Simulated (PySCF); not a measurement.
Family: Zn4O(carboxylate)6. Isolated molecules, 0 K electronic values unless said otherwise. Each species was relaxed from one start; no search for lower structures was made at this level. Multiplicities of some members were assumed.

Level of theory: PBE0-D3(BJ)/def2-SVP // PBE-D3(BJ)/def2-SVP run with PySCF. Delta-SCF ions had no search for a lower state. 

```json
[
 {"species": "trifluoroacetate", "HOMO–LUMO gap (eV)": "7.86", "vertical ionisation energy (Delta-SCF) (eV)": "11.06", "HOMO (eV)": "-9.82"},
 {"species": "methacrylate (Zn4O(CH2=C(CH3)CO2)6)", "HOMO–LUMO gap (eV)": "6.41", "vertical ionisation energy (Delta-SCF) (eV)": "8.48", "HOMO (eV)": "-7.55"},
 {"species": "five methacrylates, one trifluoroacetate (Zn4O(CH2=C(CH3)CO2)5(CF3CO2))", "HOMO–LUMO gap (eV)": "6.37", "vertical ionisation energy (Delta-SCF) (eV)": "8.65", "HOMO (eV)": "-7.68"}
]
```
